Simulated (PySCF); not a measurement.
B(H)2(Me)(NH3) (CH₈BN), SMILES BC.N (of its parts, which are bonded in the computed structure), neutral, multiplicity 1. Geometry optimised at B3LYP-D3(BJ)/def2-SVP.

Computed with B3LYP-D3(BJ)/def2-SVP (PySCF).

Harmonic wavenumbers (cm⁻¹): 213, 232, 290, 608, 616, 695, 706, 840, 980, 1050, 1071, 1166, 1196, 1287, 1319, 1452, 1455, 1623, 1626, 2398, 2439, 2978, 3034, 3083, 3443, 3550, 3567. Rotational constants (GHz): 25.79, 7.501, 6.578; symmetry number 1.

Question: Work out the zero-point energy and the ideal-gas rigid-rotor harmonic-oscillator thermochemistry at 298.15 K and 1 atm.

Answer: ZPE = ½ Σ hcν = ½ × 42914 cm⁻¹ = 61.35 kcal/mol. H − E(el) = 65.14 kcal/mol. Entropy in cal/(mol K): translation 37.33, rotation 23.05, vibration 7.44, total 67.82. G − E(el) = 44.92 kcal/mol. Cp = 19.55 cal/(mol K).
